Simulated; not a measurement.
The numbers below are computed, except where a source is named.
Cm IV, 93 electrons, occupied as [Rn] 5f7. Level of theory: non-relativistic Kohn-Sham, exchange-only PBE, spin-polarised, spherical densities, point nucleus; open shells are filled with parallel spins first (spin-orbit coupling, left out, can overturn this in heavy ions); relativity is left out, which matters for an element this heavy (a radial shooting solver on a logarithmic mesh with Libxc functionals).

Local quantities along the radius. ELF = 1/(1 + alpha^2) is the electron localisation function; alpha = (tau - tau_W)/tau_unif compares the Pauli kinetic energy density with that of the uniform gas (summed over spins); r v_xc is r times the local exchange-correlation potential of spin up (hartree bohr); -r V(r) is the screened charge that the Kohn-Sham potential of spin up presents (atomic units); 4 pi r^2 rho is in e/bohr.

r (bohr)	ELF	alpha	r v_xc	-r V(r)	4 pi r^2 rho
0.0005211	0.999	0.02324	-0.07835	95.71	1.975
0.0007006	0.999	0.02434	-0.09255	95.60	3.449
0.000942	0.999	0.02590	-0.1111	95.45	5.951
0.001266	0.999	0.02816	-0.1351	95.25	10.11
0.001689	0.999	0.03142	-0.1649	94.99	16.58
0.002271	0.999	0.03654	-0.2031	94.62	26.81
0.003053	0.998	0.04478	-0.2499	94.14	41.72
0.004105	0.997	0.05888	-0.3048	93.49	61.69
0.005519	0.993	0.08500	-0.3660	92.64	85.27
0.007421	0.981	0.1384	-0.4284	91.51	107.9
0.009977	0.937	0.2596	-0.4841	90.05	122.5
0.01331	0.775	0.5385	-0.5239	88.24	124.0
0.01789	0.456	1.091	-0.5497	85.88	117.2
0.02405	0.339	1.397	-0.5915	82.93	120.5
0.03234	0.526	0.9489	-0.7244	79.34	147.4
0.04348	0.702	0.6512	-0.8671	74.97	177.1
0.05845	0.596	0.8241	-0.9306	69.74	172.6
0.07859	0.388	1.256	-0.9565	63.66	154.9
0.1048	0.551	0.9025	-1.124	57.09	170.3
0.1409	0.653	0.7291	-1.245	49.73	167.1
0.1895	0.355	1.348	-1.183	41.92	122.9
0.2547	0.553	0.8984	-1.384	34.18	129.1
0.3425	0.710	0.6386	-1.478	26.91	115.0
0.4605	0.301	1.524	-1.198	20.53	55.15
0.6191	0.533	0.9366	-1.338	15.27	44.47
0.8257	0.668	0.7050	-1.432	10.98	36.56
1.11	0.381	1.274	-1.269	7.710	18.48
1.493	0.520	0.9613	-1.175	5.613	10.88
2.007	0.658	0.7210	-0.9566	4.346	5.241
2.698	0.384	1.268	-0.6360	3.693	1.238
3.627	0.041	4.817	-0.4826	3.486	0.1190
4.877	0.001	43.40	-0.1871	3.187	0.003441

On this mesh the ELF has minima near r = 0.024, 0.079, 0.19, 0.53, 1.1 bohr, which separate the shells, and maxima near 0.043 (0.70), 0.12 (0.66), 0.34 (0.71), 0.71 (0.70), 2.0 (0.66).

Self-consistent cycle (total energy in hartree, residual of the potential): 1: -28377.46806, 1e+01; 2: -28387.47760, 6e+00; 3: -28389.86150, 9e-01; 4: -28389.85626, 6e-01; 5: -28389.89942, 2e-02; 6: -28389.89957, 1e-02; 7: -28389.89959, 4e-03; 8: -28389.89959, 3e-04; 9: -28389.89959, 1e-04; 10: -28389.89959, 3e-05; 11: -28389.89959, 1e-05; 12: -28389.89959, 2e-06; 13: -28389.89959, 2e-08.

Timing: the calculation behind this took 0.31 s of wall time on one thread of Arm Neoverse V2. The host was shared with other jobs, which can slow a run.
